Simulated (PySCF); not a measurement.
²⁹Si chemical shifts

PySCF 2.14 calculation with geometry from GFN2-xTB and shielding tensors at PBE0/pcSseg-1 (GIAO); one averaged value for each set of equivalent atoms, no relativistic terms, a single conformation, in vacuum.

Shieldings were converted by a linear fit to measured shifts: ²⁹Si (scatter 8.9 ppm rms, 25.8 ppm with the 6 outliers that the fit left out vs TMS, solution or neat liquid). A few per cent of atoms miss by over 2 rms, more outside the fitted compound classes.

Problem. Give the ²⁹Si shifts of `CCCn1ncc([SiH3])n1`, `CC(C)O/C=C\[SiH2]S[SiH3]`.

Solution. 
```csv
compound,environment,δ (ppm)
CCCn1ncc([SiH3])n1,"silicon bonded to C, 3 H",-77.0
[CH3:1][CH:2]([CH3:3])[O:4]/[CH:5]=[CH:6]\[SiH2:7][S:8][SiH3:9],"Si7: silicon bonded to C, S, 2 H",-43.7
[CH3:1][CH:2]([CH3:3])[O:4]/[CH:5]=[CH:6]\[SiH2:7][S:8][SiH3:9],"Si9: silicon bonded to S, 3 H",-52.8
```

Problem. Match the shifts 0.9, -8.1, -78.3, -122.4 ppm to `CCn1nnc([SiH3])c1C`, `C[Si](C)(C)n1cnnc1`, `C#C[Si@@H]1C[C@H]1CF`, `Cc1cnn([SiH](C)C)n1`.

Solution. 0.9: C[Si](C)(C)n1cnnc1 (silicon bonded to 3 C, N); -8.1: Cc1cnn([SiH](C)C)n1 (silicon bonded to 2 C, N, H); -78.3: CCn1nnc([SiH3])c1C (silicon bonded to C, 3 H); -122.4: C#C[Si@@H]1C[C@H]1CF (silicon bonded to 3 C, H, in a 3-membered ring).

Run times: 6 timed runs behind this (PBE0/pcSseg-1 NMR shielding; inputs of 14 to 23 atoms) took 32 s to 2.5 min of wall time each (median 73 s), on one thread of Arm Neoverse N1 or Arm Neoverse V1 (where recorded). Some hosts were shared, so the times are rough.
